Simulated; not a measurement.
Reactions of `B[CH2][SnH2][Cl]`.

Isolated molecules relaxed with PBE0-D4/def2-TZVP; ΔE leaves out vibrations. CCSD(T)/CBS is the MP2 limit (def2-TZVPP, def2-QZVPP) plus CCSD(T) − MP2 in def2-TZVPP, frozen cores. This one scheme is used for every species. Double bonds are as drawn, so ΔE can hold a change between cis and trans. Functionals use def2-TZVPP. Elements past krypton have def2 core potentials. For Br, I, Sn outer-core shells are correlated without core-valence functions, which leaves a few kJ/mol of doubt a bond. Scalar relativity is left out up to krypton. Each species was taken in one conformer, which may not be the lowest. Close contacts that the SMILES don't draw, and that count in the energies: Cl···B 2.25 Å in `B[SiH2][SiH](C)Cl`.

| reaction | CCSD(T)/CBS(def2) (kJ/mol) |
| --- | --- |
| `B[CH2][SnH2][Cl]` + `C[SiH2]NCO` → `O[CH2][SnH2][Cl]` + `BCN[SiH2]C` | 93 |
| `B[CH2][SnH2][Cl]` + `CB(O)F` → `BCB(O)F` + `[CH3][SnH2][Cl]` | ? |
| `B[CH2][SnH2][Cl]` + `BNCC` → `BN(B)CC` + `[CH3][SnH2][Cl]` | ? |
| `B[CH2][SnH2][Cl]` + `CC(N)=O` → `BNC(C)=O` + `[CH3][SnH2][Cl]` | -88 |
| `B[CH2][SnH2][Cl]` + HI → `[Cl][SnH2][I]` + `BC` | ? |
| `B[CH2][SnH2][Cl]` + CH₃SH → `BSC` + `[CH3][SnH2][Cl]` | -78 |
| `B[CH2][SnH2][Cl]` + `N=CCl` → `B/N=C\Cl` + `[CH3][SnH2][Cl]` | -87 |
| `B[CH2][SnH2][Cl]` + `B/C=C/O` → `B/C=C/B` + `O[CH2][SnH2][Cl]` | 109 |
| `B[CH2][SnH2][Cl]` + HBr → `[Cl][SnH2][Br]` + `BC` | -85 |
| `B[CH2][SnH2][Cl]` + `C[SiH](Cl)[SiH2]O` → `B[SiH2][SiH](C)Cl` + `O[CH2][SnH2][Cl]` | 251 |

Problem. Fill in the missing values. (Best estimate.)

Solution. The program gave: `B[CH2][SnH2][Cl]` + `CB(O)F` → `BCB(O)F` + `[CH3][SnH2][Cl]`: +22.6 kJ/mol; `B[CH2][SnH2][Cl]` + `BNCC` → `BN(B)CC` + `[CH3][SnH2][Cl]`: -70.5 kJ/mol; `B[CH2][SnH2][Cl]` + HI → `[Cl][SnH2][I]` + `BC`: -95.2 kJ/mol.

Largest T1 diagnostic: 0.015, for `BNC(C)=O`.

Wall-clock times of runs on species here (2 to 15 atoms): PBE0-D4/def2-TZVPP single point (24 runs), 0.35 to 6 s each; MP2/def2-QZVPP single point (18 runs), 10 to 37 s each; PBE0-D4/def2-TZVP relaxation (24 runs), 2 s to 2.6 min each; PBE0-D4/def2-TZVP vibrational analysis (16 runs), 3.5 s to 2.9 min each. They ran on 2 to 4 threads of various AMD EPYC, Arm Neoverse and Intel Xeon processors (where recorded). Some hosts were shared, so the times are rough. The program was a development build.
